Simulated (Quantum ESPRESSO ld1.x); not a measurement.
The neptunium ion Np19+, 74 electrons, occupied as [Kr] 4d10 4f14 5s1 5p6 5d6 5f1 (not the ground configuration). Method: Dirac Kohn-Sham, exchange-only B88, spin-unpolarised, spherical densities, point nucleus; open shells fill j = l - 1/2 first; computed with ld1.x of Quantum ESPRESSO 7.5.

Unscreened Slater integrals over Kohn-Sham orbitals (eV). Large and small components are both included. Empty in this configuration: 5f7/2.

| integral | value |
|---|---|
| F0(5f5/2,5f5/2) | 27.330 |
| F2(5f5/2,5f5/2) | 14.309 |
| F4(5f5/2,5f5/2) | 9.7346 |
| F0(5f5/2,5d5/2) | 28.936 |
| F2(5f5/2,5d5/2) | 15.034 |
| F4(5f5/2,5d5/2) | 10.203 |
| G1(5f5/2,5d5/2) | 18.630 |
| G3(5f5/2,5d5/2) | 11.877 |
| G5(5f5/2,5d5/2) | 8.6375 |
| F0(5f5/2,5d3/2) | 29.219 |
| F2(5f5/2,5d3/2) | 15.070 |
| G1(5f5/2,5d3/2) | 18.590 |
| G3(5f5/2,5d3/2) | 11.817 |
| F0(5f5/2,5p3/2) | 29.984 |
| F2(5f5/2,5p3/2) | 15.178 |
| G2(5f5/2,5p3/2) | 13.913 |
| G4(5f5/2,5p3/2) | 9.6481 |
| F0(5f5/2,5f7/2) | 27.205 |
| F2(5f5/2,5f7/2) | 14.246 |
| F4(5f5/2,5f7/2) | 9.6927 |
| G2(5f5/2,5f7/2) | 14.221 |
| G4(5f5/2,5f7/2) | 9.6779 |
| G6(5f5/2,5f7/2) | 7.2757 |
| F0(5d5/2,5d5/2) | 30.966 |
| F2(5d5/2,5d5/2) | 16.521 |
| F4(5d5/2,5d5/2) | 11.397 |
| F0(5d5/2,5d3/2) | 31.331 |
| F2(5d5/2,5d3/2) | 16.691 |
| G2(5d5/2,5d3/2) | 16.636 |
| G4(5d5/2,5d3/2) | 11.478 |
| F0(5d5/2,5p3/2) | 32.314 |
| F2(5d5/2,5p3/2) | 17.173 |
| G1(5d5/2,5p3/2) | 21.671 |
| G3(5d5/2,5p3/2) | 13.806 |
| F0(5d5/2,5f7/2) | 28.781 |
| F2(5d5/2,5f7/2) | 14.919 |
| F4(5d5/2,5f7/2) | 10.113 |
| G1(5d5/2,5f7/2) | 18.464 |
| G3(5d5/2,5f7/2) | 11.762 |
| G5(5d5/2,5f7/2) | 8.5541 |
| F0(5d3/2,5d3/2) | 31.715 |
| F2(5d3/2,5d3/2) | 16.901 |
| F0(5d3/2,5p3/2) | 32.748 |
| F2(5d3/2,5p3/2) | 17.475 |
| G1(5d3/2,5p3/2) | 22.171 |
| G3(5d3/2,5p3/2) | 14.142 |
| F0(5d3/2,5f7/2) | 29.057 |
| F2(5d3/2,5f7/2) | 14.942 |
| G3(5d3/2,5f7/2) | 11.656 |
| G5(5d3/2,5f7/2) | 8.4718 |
| F0(5p3/2,5p3/2) | 33.928 |
| F2(5p3/2,5p3/2) | 18.333 |
| F0(5p3/2,5f7/2) | 29.806 |
| F2(5p3/2,5f7/2) | 15.020 |
| G2(5p3/2,5f7/2) | 13.686 |
| G4(5p3/2,5f7/2) | 9.4888 |
| F0(5f7/2,5f7/2) | 27.082 |
| F2(5f7/2,5f7/2) | 14.187 |
| F4(5f7/2,5f7/2) | 9.6554 |
| F6(5f7/2,5f7/2) | 7.2595 |

The calculation behind this took 0.78 s (wall time) on one thread of Intel Xeon at 2.6 GHz. The host was shared with other jobs, which can slow a run.
